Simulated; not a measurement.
Task: The mean radii <r> (bohr) of the occupied orbitals of an atom or ion are listed with their occupations. Calculated with a radial shooting solver on a logarithmic mesh with Libxc functionals: non-relativistic Kohn-Sham, r2SCAN, spin-polarised, spherical densities, point nucleus; meta-GGA in the generalised Kohn-Sham scheme.

orbital  occ.      <r>
1s up       1  0.01801
1s down     1  0.01801
2s up       1  0.07533
2s down     1  0.07528
2p up       3  0.06361
2p down     3  0.06355
3s up       1   0.1822
3s down     1   0.1825
3p up       3   0.1726
3p down     3   0.1729
3d up       5   0.1492
3d down     2   0.1496

Name the element and its charge. Open shells, if any, are filled with parallel spins first.

Result: Z = 84, polonium, charge +59: Po59+ in [Ar] 3d7. The 1s radius gives Z: for a bare nucleus <r> = 1.5/Z, 0.01786 bohr for Z = 84, and screening makes it slightly larger (0.01801 here). The occupations add up to 25, and the charge is Z minus that.

Run time: the run behind this took 0.08 s of wall time on one thread of Arm Neoverse V2. The host was shared with other jobs.
